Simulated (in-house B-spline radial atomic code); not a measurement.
**Ionising Po IX (Po8+) with different functionals**

Computed with an all-electron radial atomic-structure program (B-spline basis): four-component Dirac-Coulomb Hamiltonian, Fermi nucleus of rms radius 5.5628 fm, spin-restricted, spherical fractional occupations for the functionals, and exact exchange of hybrids averaged over the configuration. The ionisation energy is the difference of two self-consistent energies, [Xe] 4f14 5d8 → [Xe] 4f14 5d7, without Breit or QED terms; ε is the level of the shell that loses the electron (mean over j). The electron is taken from both j subshells in proportion to 2j + 1, so the result is a j average, not the step between ground levels.

```tsv
method	rung	ΔSCF (eV)	-ε(5d) (eV)
B3LYP	global hybrid	?	?
LC-wPBE	range-separated hybrid	148.99	144.47
CAM-B3LYP	range-separated hybrid	?	?
HSE06	range-separated hybrid	149.07	141.46
```

Q: What does CAM-B3LYP give?

A: ΔSCF 149.00 eV, and -ε(5d) = 143.28 eV.

Q: What does B3LYP give?

A: ΔSCF 149.07 eV, and -ε(5d) = 141.33 eV.

Q: Among the functionals, which spreads more, the ΔSCF values or the orbital energies?

A: The orbital energies: ΔSCF values span about 0.08 eV and the orbital energies 3.14 eV; here energy differences depend much less on the functional than eigenvalues do.

Q: How do they compare with the NIST value?

A: NIST lists 146 eV ± 2.2 (tabulated theory, ground level to ground level). Errors run from +2.89 to +2.97 eV; all lie within about twice that uncertainty, so the table can't rank the methods.

Run times: 4 timed runs behind this took 4 to 13 s of wall time each, on one thread (processor not recorded).
